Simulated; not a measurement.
Reaction (formal exchange of groups at the Si–Zn bond): `Cl[SiH2][ZnH]` + `BF` → `FB[SiH2]Cl` + `[ZnH2]`

Isolated molecules relaxed with PBE0-D4/def2-TZVP; ΔE leaves out vibrations. CBS: MP2 limit from def2 TZ/QZ plus the TZ coupled-cluster correction, frozen cores. This one scheme is used for every species. DFT in def2-TZVPP. Scalar relativity is left out up to krypton. One conformer a species, not always the lowest.

**Question.** Is it downhill or uphill in electronic energy at CCSD(T)/CBS, and by how much? (Estimate.)

**Answer.** The program gave: Uphill: ΔE = +50.5 kJ/mol.

**Question.** What do these levels give: B2PLYP, BLYP, PBE0, r2SCANh, HF/def2-QZVPP, MP2/CBS(def2)? (An estimate is asked.)

**Answer.** The calculation gave: B2PLYP 49.4, BLYP 48.3, PBE0 48.4, r2SCANh 46.1, HF/def2-QZVPP 51.6, MP2/CBS(def2) 54.6 kJ/mol.

Largest T1 diagnostic among the species: 0.016.

Leaving LDA and LC-ωPBE aside and taking each functional with its dispersion term where it has one, the values, not all of them listed here, spread over 14.0 kJ/mol, from B97M-V to BHLYP-D4. LDA lies −6.7 kJ/mol from PBE without D4.

Wall times of runs on species here (3 to 7 atoms): PBE0-D4/def2-TZVPP single point (4 runs), 0.3 to 3.1 s each; PBE0-D4/def2-TZVP vibrational analysis (4 runs), 2.1 to 77 s each. They ran on 2 threads of AMD EPYC 7B13 or Arm Neoverse V2 (where recorded). Some hosts were shared, so the times are rough. The program was a development build.
